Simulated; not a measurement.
Question: Charge is removed step by step from the 6d up level of the hassium ion Hs2+, starting from [Rn] 5f14 6d(up 5, down 0) 7s1. Calculated with a radial shooting solver on a logarithmic mesh with Libxc functionals: scalar-relativistic Kohn-Sham, r2SCAN, spin-polarised, spherical densities, finite nucleus; open shells are filled with parallel spins first (spin-orbit coupling, left out, can overturn this in heavy ions); meta-GGA in the generalised Kohn-Sham scheme; Fermi nuclear charge, rms radius 5.97 fm (estimated from 0.836 A^(1/3) + 0.57 fm). At the starting occupation the eigenvalue is -24.887 eV. Estimate the energy to remove one whole electron from this level, the eigenvalue at the end, and how far E(n) bends from a straight line.

Answer: Delta-SCF 30.295 eV; final eigenvalue -35.857 eV; the deviation from the straight line is -1.371 eV at 0.5 electron removed, the largest on the grid computed. Slater's transition state (half an electron removed) gives 30.275 eV. Integrating minus the eigenvalue over the occupation (Janak's theorem) gives 30.307 eV. In this scalar-relativistic scheme the density is built from large components alone, so the theorem holds only approximately. The mean slope of the eigenvalue, de/dn, is 11.0 eV per electron. Ionisation energy of Hs2+ in the NIST Atomic Spectra Database: 29.3 eV (semi-empirical).

Cost: 11 timed runs behind this took 0.29 to 0.31 s of wall time each (median 0.31 s), on one thread of Arm Neoverse V2. The hosts were shared with other jobs.
